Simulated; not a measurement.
NiH2(SeMe2)2 (C₄H₁₄NiSe₂) was relaxed with PBE-D4 (def2-SVP) in these states: neutral singlet, neutral triplet. The geometries follow in no particular order.

A:

Cartesian coordinates in Å:
```
Ni -0.361 -0.219 -1.137
H -0.286 -0.499 -2.621
H -1.279 -0.452 -2.317
Se -1.789 0.359 0.461
C -1.276 -0.429 2.208
C -3.430 -0.735 0.278
H -1.058 -1.506 2.087
H -2.089 -0.275 2.944
H -0.365 0.100 2.546
H -3.168 -1.810 0.275
H -4.136 -0.504 1.099
H -3.872 -0.462 -0.699
Se 1.769 -0.372 -0.529
C 2.240 1.006 0.817
C 2.893 0.416 -1.956
H 1.874 1.997 0.488
H 3.337 1.026 0.967
H 1.741 0.722 1.762
H 2.558 1.448 -2.172
H 3.958 0.403 -1.652
H 2.739 -0.214 -2.851
```

B:

Cartesian coordinates in Å:
```
Ni -0.124 -0.258 -1.105
H -0.100 -1.071 -2.432
H 1.264 0.396 -0.752
Se -0.913 1.302 0.477
C -2.866 1.638 0.384
C -0.388 2.963 -0.430
H -3.175 1.764 -0.671
H -3.125 2.536 0.978
H -3.367 0.749 0.813
H -0.864 3.013 -1.427
H -0.676 3.836 0.187
H 0.710 2.907 -0.546
Se 0.264 -2.224 0.105
C 1.099 -1.673 1.800
C 1.927 -2.737 -0.791
H 1.782 -0.830 1.583
H 1.636 -2.524 2.261
H 0.288 -1.332 2.471
H 2.587 -1.850 -0.819
H 2.396 -3.590 -0.264
H 1.646 -3.015 -1.823
```

Problem. Judge from the bond lengths which geometry belongs to which state (an estimate).

Solution. A is the neutral singlet (Ni1–Se4 2.220 Å, Ni1–Se13 2.220 Å, Ni1–H3 1.513 Å); B is the neutral triplet (Ni1–Se4 2.357 Å, Ni1–Se13 2.342 Å, Ni1–H3 1.574 Å).

In the singlet, H2 and H3 lie 1.04 Å apart (atoms count from 1), so these atoms are partly bonded to each other.

Of two timed runs behind this (PBE-D4/def2-SVP relaxation; inputs of 21 atoms), the shorter took 54 s of wall time and the longer 1.8 min, on 4 threads of Intel Xeon Platinum 8488C. Launch command: `dft run in.yaml --threads 4 --pin off --events-out ev --progress --plain --max-ram 8704MiB`. The hosts were shared with other jobs. The program was a development build.
